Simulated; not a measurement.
In II, 48 electrons, occupied as [Kr] 4d10 5s2 (the NIST ground configuration). Method: scalar-relativistic Kohn-Sham, PBE, spin-unpolarised, spherical densities, point nucleus; computed with a radial shooting solver on a logarithmic mesh with Libxc functionals.

Unscreened Slater integrals over Kohn-Sham orbitals (eV).

F0(5s,5s): 9.8906
F0(5s,4d): 12.161
G2(5s,4d): 1.7734
F0(5s,4p): 12.513
G1(5s,4p): 0.74995
F0(5s,4s): 12.607
G0(5s,4s): 0.49752
F0(4d,4d): 20.987
F2(4d,4d): 10.424
F4(4d,4d): 6.8181
F0(4d,4p): 23.325
F2(4d,4p): 11.552
G1(4d,4p): 14.596
G3(4d,4p): 8.9378
F0(4d,4s): 24.043
G2(4d,4s): 10.848
F0(4p,4p): 26.561
F2(4p,4p): 13.917
F0(4p,4s): 27.619
G1(4p,4s): 18.751
F0(4s,4s): 28.830

The calculation behind this needed 0.14 s (wall time) on one thread of Arm Neoverse N1. The host was shared with other jobs.
